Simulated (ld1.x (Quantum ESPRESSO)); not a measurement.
Building the PAW potential for Cf (LDA (PZ), fully relativistic).

The input file (ld1.x (Quantum ESPRESSO) 7.5):

```
&input
   title='Cf', zed=98., rel=2, dft='PZ', iswitch=3,
   config='[Rn] 5f10 6d0 7s0 7p0', rel_dist='average',
   nld=7, rlderiv=3.05, eminld=-7.0, emaxld=5.0, deld=0.02
 /
 &inputp
   pseudotype=3, lpaw=.true., tm=.true., lloc=-1, rcloc=1.85,
   nlcc=.true., new_core_ps=.true.,
   which_augfun='PSQ', rmatch_augfun_nc=.true.,
   file_pseudopw='Cf.UPF', file_wfcaegen='ae.wfc', file_wfcncgen='nc.wfc', file_beta='beta', file_chi='chi', file_wfcusgen='us.wfc'
 /
8
6S  1  0   2.00   0.00  1.65  1.95  0.0
7S  2  0   0.00   0.00  1.65  1.95  0.0
6P  2  1   6.00   0.00  2.55  2.75  0.0
7P  3  1   0.00   0.00  2.55  2.75  0.0
6D  3  2   0.00   0.00  2.05  2.80  0.0
6D  3  2   0.00   0.30  2.05  2.80  0.0
5F  4  3  10.00   0.00  0.85  1.00  0.0
5F  4  3   0.00  -0.70  0.85  1.00  0.0
 &test
   configts(1)='5f10 6s2 6p6 6d0 7s0 7p0'
 /
```

Command:

```bash
ld1.x < Cf.in > Cf.out
```

Resulting log (shortened: banner, matrices, multipoles, cross overlaps and the repeated all-electron block are left out):

```
Program LD1 v.7.5
     --------------------------- All-electron run ----------------------------

     Cf
     dirac relativistic calculation

     atomic number is 98.00
     dft =PZ   lsd =0 sic =0 latt =0  beta=0.20 tr2=1.0E-14
     Exchange-correlation= PZ
                           (   1   1   0   0   0   0   0)
     mesh =1297 r(mesh) = 100.99111 a.u. xmin = -7.00 dx = 0.01250
     1 Ry =  13.60569312 eV, c = 137.03599908

     n l j   nl                  e(Ry)          e(Ha)          e(eV)
     Spin orbit split results
     1 0 0.5 1S 1( 2.00)     -9949.5083     -4974.7542   -135369.9572
     2 0 0.5 2S 1( 2.00)     -1904.9876      -952.4938    -25918.6767
     2 1 0.5 2P 1( 2.00)     -1840.1431      -920.0716    -25036.4228
     2 1 1.5 2P 1( 4.00)     -1452.9621      -726.4811    -19768.5569
     3 0 0.5 3S 1( 2.00)      -491.0637      -245.5319     -6681.2627
     3 1 0.5 3P 1( 2.00)      -461.6889      -230.8445     -6281.5975
     3 1 1.5 3P 1( 4.00)      -370.9942      -185.4971     -5047.6326
     4 0 0.5 4S 1( 2.00)      -130.2568       -65.1284     -1772.2337
     4 1 0.5 4P 1( 2.00)      -116.8119       -58.4059     -1589.3065
     4 1 1.5 4P 1( 4.00)       -92.4007       -46.2004     -1257.1758
     3 2 1.5 3D 1( 4.00)      -325.8402      -162.9201     -4433.2822
     3 2 2.5 3D 1( 6.00)      -308.1635      -154.0817     -4192.7775
     5 0 0.5 5S 1( 2.00)       -30.4889       -15.2444      -414.8225
     5 1 0.5 5P 1( 2.00)       -25.0209       -12.5105      -340.4269
     5 1 1.5 5P 1( 4.00)       -18.7769        -9.3885      -255.4734
     4 2 1.5 4D 1( 4.00)       -71.4331       -35.7165      -971.8962
     4 2 2.5 4D 1( 6.00)       -67.0588       -33.5294      -912.3813
     6 0 0.5 6S 1( 2.00)        -5.1936        -2.5968       -70.6631
     5 2 1.5 5D 1( 4.00)       -10.8534        -5.4267      -147.6683
     5 2 2.5 5D 1( 6.00)        -9.9282        -4.9641      -135.0801
     4 3 2.5 4F 1( 6.00)       -39.4051       -19.7025      -536.1334
     4 3 3.5 4F 1( 8.00)       -38.2060       -19.1030      -519.8189
     6 1 0.5 6P 1( 2.00)        -3.5897        -1.7948       -48.8400
     6 1 1.5 6P 1( 4.00)        -2.6267        -1.3133       -35.7377
     5 3 2.5 5F 1( 4.29)        -1.4203        -0.7101       -19.3237
     5 3 3.5 5F 1( 5.71)        -1.3003        -0.6501       -17.6912
     6 2 1.5 6D 1( 0.00)        -1.0173        -0.5086       -13.8407
     6 2 2.5 6D 1( 0.00)        -0.9600        -0.4800       -13.0613
     7 0 0.5 7S 1( 0.00)        -1.1408        -0.5704       -15.5217
     7 1 0.5 7P 1( 0.00)        -0.8206        -0.4103       -11.1654
     7 1 1.5 7P 1( 0.00)        -0.6944        -0.3472        -9.4473
     Averaged results
     1 0     1S 1( 2.00)     -9949.5083     -4974.7542   -135369.9572
     2 0     2S 1( 2.00)     -1904.9876      -952.4938    -25918.6767
     2 1     2P 1( 6.00)     -1582.0225      -791.0112    -21524.5122
     3 0     3S 1( 2.00)      -491.0637      -245.5319     -6681.2627
     3 1     3P 1( 6.00)      -401.2257      -200.6129     -5458.9543
     4 0     4S 1( 2.00)      -130.2568       -65.1284     -1772.2337
     4 1     4P 1( 6.00)      -100.5378       -50.2689     -1367.8860
     3 2     3D 1(10.00)      -315.2342      -157.6171     -4288.9794
     5 0     5S 1( 2.00)       -30.4889       -15.2444      -414.8225
     5 1     5P 1( 6.00)       -20.8583       -10.4291      -283.7912
     4 2     4D 1(10.00)       -68.8085       -34.4042      -936.1873
     6 0     6S 1( 2.00)        -5.1936        -2.5968       -70.6631
     5 2     5D 1(10.00)       -10.2983        -5.1491      -140.1153
     4 3     4F 1(14.00)       -38.7199       -19.3599      -526.8108
     6 1     6P 1( 6.00)        -2.9477        -1.4738       -40.1052
     5 3     5F 1(10.00)        -1.3517        -0.6759       -18.3909
     6 2     6D 1( 0.00)        -0.9829        -0.4915       -13.3731
     7 0     7S 1( 0.00)        -1.1408        -0.5704       -15.5217
     7 1     7P 1( 0.00)        -0.7365        -0.3682       -10.0200

     final scf error:  7.4E-15 reached in  35 iterations

     Etot =  -66184.467598 Ry,  -33092.233799 Ha, -900485.555648 eV

     Ekin =   84514.429389 Ry,   42257.214695 Ha, 1149877.390732 eV
     Encl = -174013.080709 Ry,  -87006.540355 Ha,-2367568.575516 eV
     Eh   =   24360.474766 Ry,   12180.237383 Ha,  331441.143992 eV
     Exc  =   -1046.291044 Ry,    -523.145522 Ha,  -14235.514856 eV

     normalization and overlap integrals

     s(1S/1S) =  1.000000  <r> =   0.0124  <r2> =    0.0002  r(max) =   0.0072
     s(2S/2S) =  1.000000  <r> =   0.0511  <r2> =    0.0032  r(max) =   0.0435
     s(2P/2P) =  1.000000  <r> =   0.0410  <r2> =    0.0022  r(max) =   0.0314
     s(2P/2P) =  1.000000  <r> =   0.0521  <r2> =    0.0033  r(max) =   0.0404
     s(3S/3S) =  1.000000  <r> =   0.1335  <r2> =    0.0206  r(max) =   0.1243
     s(3P/3P) =  1.000000  <r> =   0.1250  <r2> =    0.0184  r(max) =   0.1153
     s(3P/3P) =  1.000000  <r> =   0.1448  <r2> =    0.0244  r(max) =   0.1340
     s(4S/4S) =  1.000000  <r> =   0.2886  <r2> =    0.0942  r(max) =   0.2767
     s(4P/4P) =  1.000000  <r> =   0.2859  <r2> =    0.0932  r(max) =   0.2732
     s(4P/4P) =  1.000000  <r> =   0.3243  <r2> =    0.1194  r(max) =   0.3096
     s(3D/3D) =  1.000000  <r> =   0.1244  <r2> =    0.0182  r(max) =   0.1031
     s(3D/3D) =  1.000000  <r> =   0.1301  <r2> =    0.0198  r(max) =   0.1070
     s(5S/5S) =  1.000000  <r> =   0.5891  <r2> =    0.3883  r(max) =   0.5641
     s(5P/5P) =  1.000000  <r> =   0.6083  <r2> =    0.4159  r(max) =   0.5784
     s(5P/5P) =  1.000000  <r> =   0.6896  <r2> =    0.5342  r(max) =   0.6473
     s(4D/4D) =  1.000000  <r> =   0.3184  <r2> =    0.1168  r(max) =   0.2945
     s(4D/4D) =  1.000000  <r> =   0.3295  <r2> =    0.1248  r(max) =   0.3058
     s(6S/6S) =  1.000000  <r> =   1.3034  <r2> =    1.9005  r(max) =   1.1943
     s(5D/5D) =  1.000000  <r> =   0.7580  <r2> =    0.6531  r(max) =   0.6890
     s(5D/5D) =  1.000000  <r> =   0.7863  <r2> =    0.7027  r(max) =   0.7154
     s(4F/4F) =  1.000000  <r> =   0.3132  <r2> =    0.1142  r(max) =   0.2567
     s(4F/4F) =  1.000000  <r> =   0.3186  <r2> =    0.1180  r(max) =   0.2599
     s(6P/6P) =  1.000000  <r> =   1.4557  <r2> =    2.3865  r(max) =   1.2873
     s(6P/6P) =  1.000000  <r> =   1.7239  <r2> =    3.3503  r(max) =   1.5144
     s(5F/5F) =  1.000000  <r> =   1.1643  <r2> =    1.6765  r(max) =   0.8629
     s(5F/5F) =  1.000000  <r> =   1.2076  <r2> =    1.8155  r(max) =   0.8847
     s(6D/6D) =  1.000000  <r> =   2.5777  <r2> =    7.6630  r(max) =   2.0960
     s(6D/6D) =  1.000000  <r> =   2.7050  <r2> =    8.4265  r(max) =   2.2035
     s(7S/7S) =  1.000000  <r> =   3.2542  <r2> =   11.7984  r(max) =   2.9374
     s(7P/7P) =  1.000000  <r> =   3.8680  <r2> =   16.7339  r(max) =   3.4557
     s(7P/7P) =  1.000000  <r> =   4.4372  <r2> =   22.0175  r(max) =   4.0150

     ------------------------ End of All-electron run ------------------------

     --------------------- Generating PAW atomic setup --------------------

      Generating local potential from pseudized AE potential:
      Matching radius rcloc =   1.8500

      Local pseudo, rcloc= 1.850 Estimated cut-off energy=     7.01 Ry

      Computing core charge for nlcc:

       r > 0.86 : true rho core
      Core charge pseudized with two Bessel functions
      Integrated core pseudo-charge :  30.71

     Fully relativistic calculation: |psi|^2

     Wfc 6S LC norm =  0.99962482 SC norm =  0.00037516 missing  0.00000001
     Speed at rcutus      0.627 a.u.,  v/c =  0.004574,  (v/c)^2 = -0.00002092

     Wfc 7S LC norm =  0.99993983 SC norm =  0.00005762 missing  0.00000255
     Speed at rcutus      0.535 a.u.,  v/c =  0.003901,  (v/c)^2 =  0.00001522

     Wfc 6P LC norm =  0.99970222 SC norm =  0.00029775 missing  0.00000003
     Speed at rcutus      0.270 a.u.,  v/c =  0.001967,  (v/c)^2 = -0.00000387

     Wfc 6P LC norm =  0.99979042 SC norm =  0.00020923 missing  0.00000035
     Speed at rcutus      0.281 a.u.,  v/c =  0.002052,  (v/c)^2 = -0.00000421

     Wfc 7P LC norm =  0.99995631 SC norm =  0.00004336 missing  0.00000033
     Speed at rcutus      0.563 a.u.,  v/c =  0.004106,  (v/c)^2 =  0.00001686

     Wfc 7P LC norm =  0.99996467 SC norm =  0.00003157 missing  0.00000376
     Speed at rcutus      0.394 a.u.,  v/c =  0.002878,  (v/c)^2 =  0.00000829

     Wfc 6D LC norm =  0.99991410 SC norm =  0.00008583 missing  0.00000006
     Speed at rcutus      0.567 a.u.,  v/c =  0.004135,  (v/c)^2 =  0.00001710

     Wfc 6D LC norm =  0.99992300 SC norm =  0.00007299 missing  0.00000400
     Speed at rcutus      0.597 a.u.,  v/c =  0.004356,  (v/c)^2 =  0.00001898

     Wfc 5F LC norm =  0.99953777 SC norm =  0.00046223 missing  0.00000000
     Speed at rcutus      3.702 a.u.,  v/c =  0.027012,  (v/c)^2 =  0.00072965

     Wfc 5F LC norm =  0.99956380 SC norm =  0.00043593 missing  0.00000027
     Speed at rcutus      3.674 a.u.,  v/c =  0.026807,  (v/c)^2 =  0.00071861
      Wfc-us  6S rcutus= 1.945  Estimated cut-off energy=    14.44 Ry
      Wfc-us  7S rcutus= 1.945  Estimated cut-off energy=    28.49 Ry
      Wfc-us  6P rcutus= 2.759  Estimated cut-off energy=    11.71 Ry
      Wfc-us  6P rcutus= 2.759  Estimated cut-off energy=    11.31 Ry
      Wfc-us  7P rcutus= 2.759  Estimated cut-off energy=     9.04 Ry
      Wfc-us  7P rcutus= 2.759  Estimated cut-off energy=    21.16 Ry
      Wfc-us  6D rcutus= 2.829  Estimated cut-off energy=    14.39 Ry
      Wfc-us  6D rcutus= 2.829  Estimated cut-off energy=    14.30 Ry
      Wfc-us  6D rcutus= 2.829  Estimated cut-off energy=    23.25 Ry
      Wfc-us  6D rcutus= 2.829  Estimated cut-off energy=    21.81 Ry
      Wfc-us  5F rcutus= 0.990  Estimated cut-off energy=   157.27 Ry
      Wfc-us  5F rcutus= 0.990  Estimated cut-off energy=   156.93 Ry
      Wfc-us  5F rcutus= 0.990  Estimated cut-off energy=   158.96 Ry
      Wfc-us  5F rcutus= 0.990  Estimated cut-off energy=   158.27 Ry

     Required augmentation: PSQ   radius:    2.800000

     Q pseudized with Bessel functions
     Expected ecutrho=     773.3822 due to l1=  3   l2=  3

     Estimated PAW energy =-1259.885897 Ryd

     ------------------- End of pseudopotential generation -------------------

     Computing logarithmic derivative in   3.06885
     Computing logarithmic derivative in   3.06885
     Computing the partial wave expansion
     R is outside the sphere for l=    0 j= 0.50
     R is outside the sphere for l=    0 j= 0.50
     R is outside the sphere for l=    1 j= 0.50
     R is outside the sphere for l=    1 j= 0.50
     R is outside the sphere for l=    1 j= 1.50
     R is outside the sphere for l=    1 j= 1.50
     R is outside the sphere for l=    2 j= 1.50
     R is outside the sphere for l=    2 j= 1.50
     R is outside the sphere for l=    2 j= 2.50
     R is outside the sphere for l=    2 j= 2.50
     R is outside the sphere for l=    3 j= 2.50
     R is outside the sphere for l=    3 j= 2.50
     R is outside the sphere for l=    3 j= 3.50
     R is outside the sphere for l=    3 j= 3.50

     ---------------------- Testing the pseudopotential ----------------------

     Cf
     dirac relativistic calculation

     atomic number is 98.00   valence charge is 20.00
     dft = SLA  PZ   NOGX NOGC   lsd =0 sic =0 latt =0  beta=0.20 tr2=1.0E-14
     mesh =1297 r(mesh) = 100.99111 xmin = -7.00 dx = 0.01250

     n l  j  nl             e AE (Ry)       e PS (Ry)    De AE-PS (Ry)
     4 3 2.5 5F   1( 4.29)       -1.42027       -1.42027        0.00000
     4 3 3.5 5F   1( 5.71)       -1.30028       -1.30028        0.00001
     1 0 0.5 6S   1( 2.00)       -5.19364       -5.19364        0.00000
     2 1 0.5 6P   1( 2.00)       -3.58967       -3.58967        0.00000
     2 1 1.5 6P   1( 4.00)       -2.62668       -2.62668        0.00000
     3 2 1.5 6D   1( 0.00)       -1.01727       -1.01727        0.00000
     3 2 2.5 6D   1( 0.00)       -0.95999       -0.95999        0.00000
     2 0 0.5 7S   1( 0.00)       -1.14083       -1.14082       -0.00000
     3 1 0.5 7P   1( 0.00)       -0.82064       -0.82064       -0.00000
     3 1 1.5 7P   1( 0.00)       -0.69436       -0.69436       -0.00000

     eps = 1.6E-15  iter =  4

     Etot =  -66184.467598 Ry,  -33092.233799 Ha, -900485.555648 eV
     Etotps = -1259.885905 Ry,    -629.942953 Ha,  -17141.620995 eV

     Ekin =     526.234889 Ry,     263.117445 Ha,    7159.790416 eV
     Encl =    -957.372723 Ry,    -478.686361 Ha,  -13025.719469 eV
     Ehrt =     217.542971 Ry,     108.771486 Ha,    2959.822911 eV
     Ecxc =   -1046.291043 Ry,    -523.145522 Ha,  -14235.514853 eV
     (Ecc =    -105.152879 Ry,     -52.576439 Ha,   -1430.677802 eV)

     ---------------------- End of pseudopotential test ----------------------
```

Generation and configuration tests took about 5.7 s on one core of a shared server CPU.

Transferability test of the new file with ld1.x, input:

```
&input
   title='Cf', zed=98., rel=2, dft='PZ', iswitch=2,
   config='[Rn] 5f10 6d0 7s0 7p0', rel_dist='average'
 /
 &test
   file_pseudo='Cf.UPF', nconf=8,
   configts(1)='5f10 6s2 6p6 6d0 7s0 7p0',
   configts(2)='5f10 6s2 6p6 6d0 7s2 7p0',
   configts(3)='5f10 6s2 6p6 6d0 7s1 7p0',
   configts(4)='5f9 6s2 6p6 6d0 7s0 7p0',
   configts(5)='5f10 6s2 6p6 6d0 7s1.5 7p0',
   configts(6)='5f10 6s2 6p6 6d0 7s0 7p1',
   configts(7)='5f10 6s2 6p6 6d0 7s1 7p1',
   configts(8)='5f10 6s2 6p6 6d1 7s1 7p0'
 /
```

```bash
ld1.x < Cf.test.in > Cf.test.out
```

Pseudopotential blocks of its output, shortened (energy terms left out; the distinct warnings before each block abridged to one line each):

```
     ---------------------- Testing the pseudopotential ----------------------

     n l  j  nl             e AE (Ry)       e PS (Ry)    De AE-PS (Ry)
     4 3 2.5 5F   1( 4.29)       -1.42027       -1.42027        0.00000
     4 3 3.5 5F   1( 5.71)       -1.30028       -1.30028        0.00001
     1 0 0.5 6S   1( 2.00)       -5.19364       -5.19364        0.00000
     2 1 0.5 6P   1( 2.00)       -3.58967       -3.58967        0.00000
     2 1 1.5 6P   1( 4.00)       -2.62668       -2.62668        0.00000
     3 2 1.5 6D   1( 0.00)       -1.01727       -1.01727        0.00000
     3 2 2.5 6D   1( 0.00)       -0.95999       -0.95999        0.00000
     2 0 0.5 7S   1( 0.00)       -1.14083       -1.14082       -0.00000
     3 1 0.5 7P   1( 0.00)       -0.82064       -0.82064       -0.00000
     3 1 1.5 7P   1( 0.00)       -0.69436       -0.69436       -0.00000

     eps = 1.5E-15  iter =  4

     Etot =  -66184.467598 Ry,  -33092.233799 Ha, -900485.555648 eV
     Etotps = -1259.885905 Ry,    -629.942953 Ha,  -17141.620996 eV

     ---------------------- End of pseudopotential test ----------------------

          ---------------------- Testing the pseudopotential ----------------------

     n l  j  nl             e AE (Ry)       e PS (Ry)    De AE-PS (Ry)
     4 3 2.5 5F   1( 4.29)       -0.36896       -0.35395       -0.01501  !
     4 3 3.5 5F   1( 5.71)       -0.25012       -0.23591       -0.01421  !
     1 0 0.5 6S   1( 2.00)       -4.13369       -4.12994       -0.00375
     2 1 0.5 6P   1( 2.00)       -2.53037       -2.52032       -0.01005  !
     2 1 1.5 6P   1( 4.00)       -1.57518       -1.56933       -0.00585  !
     3 2 1.5 6D   1( 0.00)       -0.09134       -0.08602       -0.00531  !
     3 2 2.5 6D   1( 0.00)       -0.06063       -0.05792       -0.00271
     2 0 0.5 7S   1( 2.00)       -0.30846       -0.31104        0.00258
     3 1 0.5 7P   1( 0.00)       -0.10411       -0.10164       -0.00247
     3 1 1.5 7P   1( 0.00)       -0.05906       -0.05820       -0.00086

     eps = 4.2E-15  iter = 23

     Etot =  -66185.900416 Ry,  -33092.950208 Ha, -900505.050135 eV
     Etotps = -1261.323488 Ry,    -630.661744 Ha,  -17161.180303 eV
     dEtot_ae =      -1.432818 Ry
     dEtot_ps =      -1.437583 Ry,   Delta E=       0.004764 Ry

     ---------------------- End of pseudopotential test ----------------------

          ---------------------- Testing the pseudopotential ----------------------

     n l  j  nl             e AE (Ry)       e PS (Ry)    De AE-PS (Ry)
     4 3 2.5 5F   1( 4.29)       -0.85957       -0.85322       -0.00635  !
     4 3 3.5 5F   1( 5.71)       -0.74028       -0.73434       -0.00594  !
     1 0 0.5 6S   1( 2.00)       -4.62782       -4.62741       -0.00041
     2 1 0.5 6P   1( 2.00)       -3.02463       -3.02121       -0.00342
     2 1 1.5 6P   1( 4.00)       -2.06716       -2.06577       -0.00139
     3 2 1.5 6D   1( 0.00)       -0.52527       -0.52311       -0.00216
     3 2 2.5 6D   1( 0.00)       -0.48076       -0.48018       -0.00059
     2 0 0.5 7S   1( 1.00)       -0.71146       -0.71442        0.00296
     3 1 0.5 7P   1( 0.00)       -0.45093       -0.44986       -0.00107
     3 1 1.5 7P   1( 0.00)       -0.36724       -0.36739        0.00015

     eps = 8.4E-15  iter = 17

     Etot =  -66185.394633 Ry,  -33092.697317 Ha, -900498.168602 eV
     Etotps = -1260.814704 Ry,    -630.407352 Ha,  -17154.257942 eV
     dEtot_ae =      -0.927035 Ry
     dEtot_ps =      -0.928798 Ry,   Delta E=       0.001763 Ry

     ---------------------- End of pseudopotential test ----------------------

          Warning: n=2, l=1 expected 0 nodes, found 1
     ---------------------- Testing the pseudopotential ----------------------

     n l  j  nl             e AE (Ry)       e PS (Ry)    De AE-PS (Ry)
     4 3 2.5 5F   1( 3.86)       -2.48424       -2.46025       -0.02399  !
     4 3 3.5 5F   1( 5.14)       -2.35600       -2.33305       -0.02295  !
     1 0 0.5 6S   1( 2.00)       -6.22425       -6.21238       -0.01187  !
     2 1 0.5 6P   1( 2.00)       -4.58420       -4.56834       -0.01586  !
     2 1 1.5 6P   1( 4.00)       -3.55717       -3.55190       -0.00527  !
     3 2 1.5 6D   1( 0.00)       -1.78145       -1.77616       -0.00530  !
     3 2 2.5 6D   1( 0.00)       -1.70151       -1.69936       -0.00215
     2 0 0.5 7S   1( 0.00)       -1.76573       -1.78116        0.01544  !
     3 1 0.5 7P   1( 0.00)       -1.37154       -1.37011       -0.00143
     3 1 1.5 7P   1( 0.00)       -1.18898       -1.19199        0.00301

     eps = 3.1E-15  iter = 17

     Etot =  -66182.597194 Ry,  -33091.298597 Ha, -900460.107502 eV
     Etotps = -1258.024293 Ry,    -629.012146 Ha,  -17116.292471 eV
     dEtot_ae =       1.870404 Ry
     dEtot_ps =       1.861612 Ry,   Delta E=       0.008792 Ry

     ---------------------- End of pseudopotential test ----------------------

          ---------------------- Testing the pseudopotential ----------------------

     n l  j  nl             e AE (Ry)       e PS (Ry)    De AE-PS (Ry)
     4 3 2.5 5F   1( 4.29)       -0.60393       -0.59321       -0.01071  !
     4 3 3.5 5F   1( 5.71)       -0.48489       -0.47480       -0.01010  !
     1 0 0.5 6S   1( 2.00)       -4.37024       -4.36838       -0.00186
     2 1 0.5 6P   1( 2.00)       -2.76708       -2.76046       -0.00662  !
     2 1 1.5 6P   1( 4.00)       -1.81110       -1.80766       -0.00344
     3 2 1.5 6D   1( 0.00)       -0.29846       -0.29461       -0.00385
     3 2 2.5 6D   1( 0.00)       -0.26023       -0.25859       -0.00164
     2 0 0.5 7S   1( 1.50)       -0.50370       -0.50684        0.00314
     3 1 0.5 7P   1( 0.00)       -0.27039       -0.26854       -0.00185
     3 1 1.5 7P   1( 0.00)       -0.20567       -0.20537       -0.00030

     eps = 4.7E-15  iter = 24

     Etot =  -66185.697988 Ry,  -33092.848994 Ha, -900502.295954 eV
     Etotps = -1261.119608 Ry,    -630.559804 Ha,  -17158.406377 eV
     dEtot_ae =      -1.230390 Ry
     dEtot_ps =      -1.233703 Ry,   Delta E=       0.003313 Ry

     ---------------------- End of pseudopotential test ----------------------
```

The test run then stopped with an error in new_paw_hamiltonian: “negative rho”.
